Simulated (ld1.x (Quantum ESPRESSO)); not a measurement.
# O (Z = 8): RRKJ pseudisation with LDA (PZ), non-relativistic reference atom.

O (Z = 8), norm-conserving RRKJ (Kleinman–Bylander form), made with ld1.x (Quantum ESPRESSO) 7.5 (LDA (PZ), non-relativistic). Core [He], reference 2s1 2p5. Waves: 2s (bound): rc 0.85 bohr; 2p (bound): rc 1.80 bohr. Local part: all-electron potential smoothed inside 1.55 bohr (lloc = -2). Core correction: none.

All-electron outer shells of the reference configuration (LDA (PZ), non-relativistic, ld1.x):

| shell | level (eV) | outermost node (bohr) | outermost maximum (bohr) |
| --- | --- | --- | --- |
| 2s | -24.16 | 0.28 | 0.88 |
| 2p | -9.60 | – | 0.82 |

Q: Does the generator finish with these settings?

A: Yes, a potential is produced and its reference levels are reproduced.

Q: Estimate the cutoffs (Ry, on a coarse ladder) from which the occupation-weighted sum of valence levels, in a spherical-Bessel basis at the reference potential, stays within 10 and 1 mRy of its value at 400 Ry.

A: 90 Ry and 140 Ry.

Q: What does a ghost test show?

A: No extra level below or beside the all-electron valence levels (s, p, d, f tested).

Q: Which valence shell sets the plane-wave cutoff?

A: 2s: its level needs 140 Ry to come within 1 mRy, against 40 Ry for 2p.

Q: Tests: 2s2 2p4; 2s2 2p3; 2s2 2p2; 2s2 2p1; 2s0 2p6; 2s2 2p4.3; 2s2 2p0. Which has the largest error in its energy relative to the reference configuration, and how large is it?

A: 2s2 2p0, with +7293 meV (all-electron minus pseudo) on +166.70 eV.

The run behind this took 0.84 s of wall time on one thread (processor not recorded).
